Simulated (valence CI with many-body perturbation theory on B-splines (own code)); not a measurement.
# E1 line list for Hs3+

Computed by relativistic CI+MBPT: five valence electrons over a frozen Dirac-Fock core [Rn] 5f14, radial functions for each j: 7 s, 7 p, 8 d, 6 f, 4 g, 1 h, with the one-electron correlation potential Σ1, the two-electron term Σ2, the three-electron term Σ3, Breit, model QED; selected CI, second order for the rest, scaled by the run's own slope (own B-spline code, finite nucleus).

No measured spectrum was set against this ion. As an estimate, terms of the open shell hold to 2 to 4 % of their energy, and close levels can change places; different configurations can be misplaced against each other by 1,000 to 8,000 cm⁻¹. Among the levels kept, up to 2500 cm⁻¹ of a level comes from second order outside the variational space, and about a tenth of that is noise between levels of different J, which matters for small intervals.

Lines 351 to 400 of 581 in falling wavelength, among levels below 125075 cm⁻¹, chosen from the strongest by gf and those to the six lowest levels. Wavelengths and rates use the calculated energies, so an error of 2000 cm⁻¹ moves a line at 112.1 nm by 2.2 % and its rate by three times that or more. Electric multipoles are in the length gauge, E1 and E2 with the static RPA response of the core. Weak lines are less certain than strong ones. Lines between different terms over intervals too small for the method are left out, as are lines whose strength nearly cancels. Where a level lies close to another of its J and parity, the split of strength between their lines is uncertain. The highest levels of a list are the least certain.

Levels are named by their leading jj configuration (3d3/2^4 stands for four electrons in 3d with j = 3/2), which in mixed levels can hold well under half, so a name can repeat and another be missing. Letters in brackets count levels of one name in rising energy.

```csv
λ vac (nm),Upper,Lower,A (s⁻¹),S (a.u.) with core polarisation,S without
112.1,(6d3/2^3 6d5/2 7p3/2) J=9/2,(6d3/2^3 6d5/2^2) J=7/2 [b],4.43e+07,3.09e-01,3.76e-01
112.1,(6d3/2^2 6d5/2^2 7p1/2) J=7/2 [f],(6d3/2^2 6d5/2^3) J=5/2 [a],1.07e+08,5.94e-01,7.76e-01
112.1,(6d3/2 6d5/2^3 7p1/2) J=9/2 [a],(6d3/2^3 6d5/2^2) J=9/2,7.13e+07,4.96e-01,6.65e-01
112.0,(6d3/2^2 6d5/2 7s 7p1/2) J=5/2 [a],(6d3/2^3 6d5/2 7s) J=3/2 [a],2.36e+08,9.82e-01,1.30e+00
111.9,(6d3/2^2 6d5/2 7s 7p1/2) J=3/2 [d],(6d3/2^3 6d5/2^2) J=3/2 [a],2.41e+08,6.67e-01,8.76e-01
111.9,(6d3/2^3 6d5/2 7p3/2) J=5/2 [e],(6d3/2^3 6d5/2^2) J=3/2 [b],2.00e+08,8.31e-01,1.07e+00
111.9,(6d3/2^2 6d5/2^2 7p1/2) J=7/2 [f],(6d3/2^2 6d5/2^2 7s) J=9/2 [a],1.00e+08,5.56e-01,6.78e-01
111.9,(6d3/2^2 6d5/2^2 7p1/2) J=11/2 [b],(6d3/2^3 6d5/2 7s) J=9/2,9.79e+07,8.12e-01,1.03e+00
111.7,(6d3/2^2 6d5/2 7s 7p1/2) J=7/2 [d],(6d3/2^2 6d5/2^2 7s) J=5/2 [a],5.41e+07,2.97e-01,3.83e-01
111.6,(6d3/2 6d5/2^2 7s 7p1/2) J=5/2,(6d3/2^2 6d5/2^2 7s) J=5/2 [b],4.17e+08,1.72e+00,2.22e+00
111.4,(6d3/2 6d5/2^3 7p1/2) J=9/2 [a],(6d3/2^3 6d5/2^2) J=11/2,5.29e+07,3.61e-01,4.78e-01
111.3,(6d3/2^2 6d5/2^2 7p1/2) J=7/2 [c],(6d3/2^3 6d5/2 7s) J=5/2 [a],1.13e+08,6.17e-01,8.08e-01
111.1,(6d3/2^2 6d5/2 7s 7p1/2) J=1/2 [c],(6d3/2^2 6d5/2^3) J=1/2,6.13e+08,8.30e-01,1.08e+00
111.0,(6d3/2^2 6d5/2^2 7p1/2) J=3/2 [a],(6d3/2^3 6d5/2 7s) J=3/2 [a],1.29e+08,3.48e-01,4.50e-01
110.9,(6d3/2^2 6d5/2 7s 7p1/2) J=1/2 [b],(6d3/2^3 6d5/2^2) J=3/2 [a],7.98e+07,1.08e-01,1.39e-01
110.9,(6d3/2^2 6d5/2 7s 7p1/2) J=5/2 [c],(6d3/2^3 6d5/2 7s) J=7/2 [a],9.46e+07,3.82e-01,5.01e-01
110.7,(6d3/2 6d5/2^3 7p1/2) J=9/2 [b],(6d3/2^2 6d5/2^3) J=7/2 [a],5.21e+07,3.49e-01,4.34e-01
110.4,(6d3/2^2 6d5/2 7s 7p1/2) J=3/2 [a],(6d3/2^4 7s) J=1/2,5.62e+07,1.50e-01,1.90e-01
110.4,(6d3/2 6d5/2^3 7p1/2) J=7/2 [b],(6d3/2^3 6d5/2^2) J=5/2 [b],5.41e+07,2.87e-01,3.71e-01
110.4,(6d3/2^2 6d5/2 7s 7p1/2) J=3/2 [e],(6d3/2^3 6d5/2^2) J=3/2 [a],1.05e+08,2.79e-01,3.61e-01
110.2,(6d3/2^3 6d5/2 7p3/2) J=5/2 [a],(6d3/2^3 6d5/2^2) J=7/2 [a],4.53e+08,1.80e+00,2.20e+00
110.2,(6d3/2^2 6d5/2 7s 7p1/2) J=5/2 [c],(6d3/2^3 6d5/2^2) J=3/2 [a],5.56e+07,2.20e-01,2.96e-01
110.0,(6d3/2^3 6d5/2 7p3/2) J=1/2 [a],(6d3/2^3 7s^2) J=3/2,2.31e+08,3.04e-01,3.95e-01
109.9,(6d3/2^3 6d5/2 7p3/2) J=1/2 [c],(6d3/2^2 6d5/2^3) J=1/2,3.29e+08,4.31e-01,5.23e-01
109.6,(6d3/2^3 6d5/2 7p3/2) J=5/2 [e],(6d3/2^2 6d5/2^3) J=7/2 [a],8.58e+07,3.35e-01,4.19e-01
109.5,(6d3/2^3 6d5/2 7p3/2) J=5/2 [b],(6d3/2^3 6d5/2 7s) J=3/2 [b],1.75e+08,6.80e-01,8.15e-01
109.3,(6d3/2^3 6d5/2 7p3/2) J=5/2 [c],(6d3/2^3 6d5/2 7s) J=3/2 [b],2.24e+08,8.65e-01,1.09e+00
109.3,(6d3/2^2 6d5/2^2 7p1/2) J=5/2 [e],(6d3/2^3 6d5/2^2) J=3/2 [a],1.79e+08,6.92e-01,8.84e-01
109.2,(6d3/2^3 6d5/2 7p3/2) J=3/2 [a],(6d3/2^3 7s^2) J=3/2,1.11e+08,2.86e-01,3.85e-01
108.8,(6d3/2^2 6d5/2 7s 7p1/2) J=3/2 [c],(6d3/2^3 6d5/2 7s) J=3/2 [a],1.01e+08,2.56e-01,3.35e-01
108.8,(6d3/2^2 6d5/2 7s 7p1/2) J=5/2 [d],(6d3/2^3 6d5/2 7s) J=7/2 [a],2.96e+08,1.13e+00,1.51e+00
108.8,(6d3/2 6d5/2^2 7s 7p1/2) J=3/2 [b],(6d3/2^2 6d5/2^2 7s) J=5/2 [a],1.89e+08,4.80e-01,6.23e-01
108.7,(6d3/2 6d5/2^2 7s 7p1/2) J=1/2,(6d3/2^2 6d5/2^2 7s) J=1/2 [a],6.42e+08,8.14e-01,1.03e+00
108.7,(6d3/2^2 6d5/2 7s 7p1/2) J=3/2 [d],(6d3/2^3 6d5/2 7s) J=5/2 [a],2.20e+08,5.56e-01,7.12e-01
108.3,(6d3/2^2 6d5/2 7s 7p1/2) J=7/2 [d],(6d3/2^3 6d5/2 7s) J=7/2 [b],1.86e+08,9.33e-01,1.23e+00
108.1,(6d3/2^2 6d5/2 7s 7p1/2) J=3/2 [f],(6d3/2^3 6d5/2^2) J=3/2 [a],3.05e+08,7.62e-01,1.00e+00
108.0,(6d3/2^2 6d5/2 7s 7p1/2) J=3/2 [e],(6d3/2^3 6d5/2^2) J=5/2 [a],5.89e+07,1.47e-01,1.69e-01
108.0,(6d3/2^2 6d5/2 7s 7p1/2) J=7/2 [c],(6d3/2^3 6d5/2 7s) J=7/2 [a],1.02e+08,5.07e-01,6.67e-01
107.8,(6d3/2^2 6d5/2 7s 7p1/2) J=5/2 [c],(6d3/2^3 6d5/2^2) J=5/2 [a],4.41e+07,1.64e-01,2.22e-01
107.8,(6d3/2^2 6d5/2^2 7p1/2) J=7/2 [b],(6d3/2^4 6d5/2) J=5/2,1.26e+08,6.26e-01,8.11e-01
107.8,(6d3/2^2 6d5/2^2 7p1/2) J=7/2 [d],(6d3/2^3 6d5/2 7s) J=5/2 [a],2.51e+07,1.24e-01,1.62e-01
107.2,(6d3/2^2 6d5/2 7s 7p1/2) J=5/2 [a],(6d3/2^4 6d5/2) J=5/2,1.23e+08,4.48e-01,5.68e-01
107.2,(6d3/2 6d5/2^2 7s 7p1/2) J=3/2 [a],(6d3/2^3 6d5/2^2) J=5/2 [b],2.17e+08,5.27e-01,6.66e-01
107.2,(6d3/2^2 6d5/2 7s 7p1/2) J=3/2 [e],(6d3/2^3 6d5/2 7s) J=5/2 [a],2.63e+08,6.40e-01,8.29e-01
107.0,(6d3/2^2 6d5/2^2 7p1/2) J=5/2 [e],(6d3/2^3 6d5/2^2) J=5/2 [a],4.77e+07,1.73e-01,2.31e-01
107.0,(6d3/2^2 6d5/2 7s 7p1/2) J=5/2 [c],(6d3/2^3 6d5/2 7s) J=5/2 [a],9.30e+07,3.37e-01,4.48e-01
107.0,(6d3/2^2 6d5/2^2 7p1/2) J=5/2 [d],(6d3/2^3 6d5/2 7s) J=3/2 [a],1.47e+08,5.34e-01,6.87e-01
106.8,(6d3/2^2 6d5/2^2 7p1/2) J=5/2 [f],(6d3/2^3 6d5/2 7s) J=7/2 [b],2.55e+08,9.21e-01,1.20e+00
106.8,(6d3/2 6d5/2^3 7p1/2) J=7/2 [a],(6d3/2^3 6d5/2 7s) J=9/2,9.12e+07,4.38e-01,5.76e-01
106.8,(6d3/2^2 6d5/2 7s 7p1/2) J=3/2 [b],(6d3/2^4 7s) J=1/2,2.22e+08,5.34e-01,6.94e-01
```

Run time: the run behind this took 15 min of wall time on one thread of Intel Xeon at 2.3 GHz. The host was shared, so the time is rough.
